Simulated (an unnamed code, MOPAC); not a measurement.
Si29H35(CH3)1 nanodot, groups spread as far apart as possible, neutral singlet in the gas phase. 

Z-matrix (Å, degrees):
```
Si
Si 1 2.3497
Si 1 2.3520 2 109.17
Si 1 2.3520 2 109.17 3 119.68
Si 1 2.3521 2 109.81 3 -120.16
Si 5 2.3585 1 109.43 2 179.99
H 6 1.5118 5 108.89 1 -179.99
Si 4 2.3585 1 109.41 2 -179.69
H 8 1.5117 4 108.92 1 -179.97
Si 3 2.3585 1 109.40 2 179.67
H 10 1.5117 3 108.92 1 179.99
Si 3 2.3585 1 109.47 2 59.53
H 12 1.5118 3 108.72 1 -179.98
Si 4 2.3586 1 109.47 2 -59.56
H 14 1.5118 4 108.72 1 -180.00
Si 5 2.3587 1 109.46 2 59.97
H 16 1.5118 5 108.87 1 179.99
Si 5 2.3587 1 109.45 2 -59.97
H 18 1.5118 5 108.87 1 -179.98
Si 4 2.3589 1 109.47 2 60.32
H 20 1.5118 4 108.85 1 179.94
Si 3 2.3589 1 109.47 2 -60.35
H 22 1.5118 3 108.85 1 -179.93
Si 2 2.3590 1 109.41 3 179.71
H 24 1.5128 2 109.03 1 -179.51
Si 2 2.3590 1 109.40 3 60.60
H 26 1.5128 2 109.03 1 179.52
Si 2 2.3591 1 111.14 3 -59.85
C 28 1.9063 2 108.91 1 -179.97
H 29 1.1086 28 110.79 2 -179.95
H 29 1.1088 30 108.69 28 -121.14
H 29 1.1088 30 108.69 31 -117.74
Si 12 2.3593 13 109.75 3 123.50
H 33 1.5039 12 112.57 13 -50.10
H 33 1.5109 34 107.86 12 -118.20
Si 14 2.3593 15 109.97 4 123.75
H 36 1.5052 14 112.34 15 -49.18
H 36 1.5123 37 107.34 14 -117.38
Si 12 2.3593 13 109.96 3 -123.73
H 39 1.5052 12 112.32 13 49.25
H 39 1.5123 40 107.34 12 117.39
Si 24 2.3595 25 109.50 32 -163.85
H 42 1.5038 24 112.61 25 49.83
H 42 1.5109 43 107.85 24 118.16
Si 26 2.3595 27 109.50 31 163.73
H 45 1.5038 26 112.62 27 -49.86
H 45 1.5109 46 107.85 43 -179.88
Si 24 2.3598 25 109.63 32 83.99
H 48 1.5040 24 112.64 25 -50.01
H 48 1.5110 49 107.81 37 -179.95
Si 26 2.3598 27 109.64 31 -84.14
H 51 1.5040 26 112.66 27 49.94
H 51 1.5110 52 107.81 40 179.86
Si 16 2.3600 17 109.75 5 123.80
H 54 1.5038 16 112.59 17 -49.88
H 54 1.5109 55 107.86 22 118.16
Si 18 2.3600 19 109.76 5 -123.83
H 57 1.5038 18 112.60 19 49.87
H 57 1.5109 58 107.85 20 -118.16
Si 6 2.3601 7 109.75 5 123.68
H 60 1.5039 6 112.52 7 -49.87
H 60 1.5109 61 107.86 58 179.73
Si 6 2.3601 7 109.74 5 -123.70
H 63 1.5039 6 112.53 7 49.84
H 63 1.5109 64 107.85 55 -179.84
Si 8 2.3602 9 109.75 4 123.80
H 66 1.5038 8 112.60 9 -49.62
H 66 1.5110 67 107.85 34 179.90
```
Charge 0, multiplicity 1.

All levels are single points at this geometry (PBE-D3(BJ)/def2-SVP); Pople sets use spherical d functions. Orbital energies aren't observables, and empty levels follow the basis.

```csv
level,HOMO (eV),LUMO (eV),gap (eV),dipole (D),"vertical IE, Delta-SCF (eV)"
PBE-D3(BJ)/def2-SVP in the unnamed code,-6.14,-2.38,3.76,1.05,7.49
PBE0-D3(BJ)/def2-SVP in the unnamed code,-7.10,-1.78,5.32,1.00,8.00
AM1 in MOPAC,-9.58,-1.78,7.80,0.41,–
PM3 in MOPAC,-8.35,-2.76,5.60,0.55,–
PM6 in MOPAC,-8.44,-2.42,6.02,1.17,–
PM7 in MOPAC,-9.30,-0.60,8.70,0.82,–
```

The unnamed code is an electronic-structure program.
